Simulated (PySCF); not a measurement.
Species: C₅H₆F₂O.
Z-matrix (Å and degrees, GFN2-xTB geometry), rows numbered from 1:
```
F 
C   1  1.3612
C   2  1.4960  1  118.27
C   2  1.4916  1  117.43  3   -69.09
C   4  1.5183  2  129.45  3  -118.18
O   5  1.4393  4   89.62  2  -138.14
C   6  1.3962  5   93.26  4    -1.71
F   7  1.3708  4  113.39  2  -106.91
H   2  1.0834  1  110.36  3   146.42
H   3  1.0794  2  117.50  4   106.74
H   3  1.0788  2  118.39  4  -108.26
H   5  1.0920  4  115.81  2   -24.10
H   5  1.0926  4  115.76  2   107.56
H   7  1.0983  4  119.43  2    19.16
```

NICS is the negative of the GIAO shielding at a point without a nucleus: at the ring centre (0) and 1 Å above and below it (1); zz is the component along the ring normal. Level: GIAO PBE0/pcSseg-1 (PySCF, non-relativistic, gas phase) on the GFN2-xTB geometry, one conformer.

Ring bond lengths (Å), with Mayer bond orders in brackets: C2–C3 1.496 (0.98), C3–C4 1.498 (0.88), C4–C2 1.492 (0.86); C4–C5 1.518 (1.01), C5–O6 1.439 (0.90), O6–C7 1.396 (1.01), C7–C4 1.515 (0.98).

Question: What do the NICS probes read (ppm)?

Answer: 
```csv
ring,type,NICS(0),"NICS(1), two faces","NICS(1)zz, two faces",rms pucker (Å),"centre to ring atoms, mean (Å)"
C2–C3–C4,3-membered carbocycle; formal bonds all single,-37.5,-7.1 / -9.9,-14.1 / -21.2,0.00,0.86
C4–C5–O6–C7,4-membered ring with O; formal bonds all single,-0.3,1.7 / 0.5,4.9 / 2.1,0.01,1.04
```

Question: What do they say, and how far can they be read as aromaticity?

Answer: 
- C2–C3–C4: mean NICS(1)zz -17.7 ppm, shielded. C2, C3, C4 have four or more neighbours; no verdict on aromaticity is drawn. The two faces differ by 7.1 ppm, so no symmetry operation interchanges them. NICS(0) lies 29 ppm below the mean NICS(1).
- C4–C5–O6–C7: mean NICS(1)zz 3.5 ppm, deshielded. C4, C5, C7 have four or more neighbours, and the NICS criterion for π rings isn't applied.

Question: What is the mean of the two in-plane components of NICS at the first NICS(1) probe listed for ring C2–C3–C4, 1 Å off the ring?

Answer: The isotropic value is a third of the trace: (3 × -7.1 − (-14.1))/2 = -3.6 ppm.

Question: List the ring angles and the Hirshfeld charges of the ring atoms.

Answer: 
- C2–C3–C4: C2 60.2° (+0.049 e), C3 59.8° (-0.093 e), C4 60.1° (-0.026 e); sum 180.0° against 180° for a flat convex ring.
- C4–C5–O6–C7: C4 85.6° (-0.026 e), C5 89.6° (+0.012 e), O6 93.3° (-0.160 e), C7 91.4° (+0.126 e); sum 360.0° against 360° for a flat convex ring.

Time and hardware: the PBE0/pcSseg-1 NMR shielding run behind this (14 atoms in its input) needed 49 s of wall time on one thread (processor not recorded).
